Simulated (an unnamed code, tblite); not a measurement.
Removing and adding an electron: `CCCCCCCC[Si](C)(C)Cl`. Total charge 0; singlet. Geometry: PBE-D4/def2-SVP. The unnamed code, gas phase; energy differences of separate SCF runs; the oxidised species was run as a doublet alone; the reduced species was run as a doublet alone.

Cartesian coordinates in Å:
```
C -3.424 1.415 2.802
C -3.134 2.024 1.428
C -3.509 1.122 0.240
C -2.804 -0.242 0.191
C -1.275 -0.171 0.110
C -0.608 -1.541 -0.058
C 0.928 -1.513 -0.066
C 1.548 -0.730 -1.235
Si 3.434 -0.778 -1.326
C 4.064 0.190 -2.812
C 4.229 -0.182 0.273
Cl 3.994 -2.797 -1.590
H -4.490 1.115 2.894
H -2.811 0.509 2.993
H -3.208 2.134 3.618
H -3.688 2.983 1.327
H -2.058 2.300 1.364
H -4.609 0.955 0.250
H -3.296 1.670 -0.705
H -3.095 -0.853 1.075
H -3.184 -0.805 -0.690
H -0.868 0.316 1.025
H -0.991 0.494 -0.736
H -0.969 -2.012 -1.001
H -0.950 -2.211 0.762
H 1.286 -1.085 0.898
H 1.310 -2.557 -0.092
H 1.258 0.345 -1.194
H 1.157 -1.113 -2.205
H 3.620 -0.195 -3.752
H 3.794 1.263 -2.715
H 5.167 0.116 -2.896
H 5.334 -0.232 0.207
H 3.940 0.871 0.479
H 3.908 -0.804 1.133
```

The xTB rows come from tblite. HOMO above LUMO, or a gap near zero within one spin, warns that the state may not be the lowest or that an electron is smeared out.

```
          level  −HOMO (eV)  vertical IE (eV)  −LUMO (eV)  vertical EA (eV)  HOMO–LUMO gap (eV)  IE − EA (eV)                                                                                                               remarks
       GFN2-xTB       10.76             12.77        4.58              1.85                6.18         10.92                                                                                                                     –
PBE-D4/def2-SVP        6.58              8.80       -0.57             -2.06                7.15         10.86  HOMO above zero (-1 doublet), gap within one spin near zero (+1 doublet), gap within one spin near zero (-1 doublet)
```

Q: Estimate the rows for GFN1-xTB, PBE0-D4/def2-SVP.

A: 
| level | −HOMO (eV) | vertical IE (eV) | −LUMO (eV) | vertical EA (eV) | HOMO–LUMO gap (eV) | IE − EA (eV) | remarks |
| --- | --- | --- | --- | --- | --- | --- | --- |
| GFN1-xTB | 11.52 | 13.69 | 4.37 | 2.35 | 7.15 | 11.34 | – |
| PBE0-D4/def2-SVP | 7.93 | 9.52 | -1.39 | -2.47 | 9.32 | 11.99 | HOMO above zero (-1 doublet) |

   A HOMO above zero means that the electron is unbound at that level or that self-interaction error raises the level; the energy of removing that electron tells which. Raw xTB energy differences between charge states are shifted by several eV; the methods need an empirical correction for them. Sets without diffuse functions give affinities that are too small. A negative affinity means that the extra electron isn't bound; its size then hangs on the basis.

Wall time of the runs with 35 atoms in the input: PBE-D4/def2-SVP single point in the unnamed code (3 runs), 6 to 23 s each on 4 threads; PBE0-D4/def2-SVP single point in the unnamed code (3 runs), 13 to 42 s each on 4 threads. They ran on Arm Neoverse V1. Each time covers all that its run computed. The hosts were shared, so the times are rough. The unnamed code was a development build.
